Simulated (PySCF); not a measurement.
Cl (SMILES [Cl]), doublet.

PySCF was given this input:
```python
from pyscf import gto, scf, dft

mol = gto.Mole()
mol.atom = '''
    Cl    0.000000    0.000000    0.000000
'''
mol.basis = 'def2-svp'
mol.charge = 0
mol.spin = 1
mol.verbose = 4
mol.build()

mf = dft.UKS(mol)
mf.xc = 'pbe'
mf.kernel()
mf.analyze()
```

Problem. What number of basis functions does PBE/def2-SVP in PySCF give?

Solution. 18

Problem. Predict the <S^2> from PBE/def2-SVP.

Solution. 0.752

Problem. Predict the total energy from PBE/def2-SVP.

Solution. -459.7970 Eh

Problem. What is the computed HOMO energy (PBE/def2-SVP)?

Solution. -7.55 eV

These values belong to the state on which the SCF converged, which isn't shown to be the lowest.
